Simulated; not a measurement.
Excited configurations of the protactinium ion Pa2+: one electron is placed in a higher orbital outside [Rn] 5f2. The ground configuration is [Rn] 5f2 6d1. Method: scalar-relativistic Kohn-Sham, SCAN, spin-polarised, spherical densities, finite nucleus; open shells are filled with parallel spins first (spin-orbit coupling, left out, can overturn this in heavy ions); meta-GGA in the generalised Kohn-Sham scheme; Fermi nuclear charge, rms radius 5.6995 fm; computed with a radial shooting solver on a logarithmic mesh with Libxc functionals. Excitation = E - E(ground); binding = E(ion) - E, where the ion is the core of charge +3; n* = 3/sqrt(2 binding) in atomic units, and the quantum defect is n - n*.

6f: excitation (eV) 10.618; binding (eV) 7.531; n* 4.032; <r> (bohr) 6.134
7p: excitation (eV) 4.582; binding (eV) 13.568; n* 3.004; <r> (bohr) 4.431
7d: excitation (eV) 9.372; binding (eV) 8.777; n* 3.735; <r> (bohr) 6.279
7f: excitation (eV) 13.208; binding (eV) 4.942; n* 4.978; <r> (bohr) 10.59

The Delta-SCF ionisation energy is 18.150 eV (NIST Atomic Spectra Database: 18.6 eV, semi-empirical). Self-interaction in the functional shifts the binding energies and quantum defects, so they are the method's values and not measured ones. Open shells are spherical and high-spin; term and fine-structure splittings are not resolved. Spin-orbit splitting is averaged out at the scalar-relativistic level.

Time and hardware: 6 timed runs behind this took 0.19 to 0.2 s of wall time each (median 0.2 s), on one thread (processor not recorded).
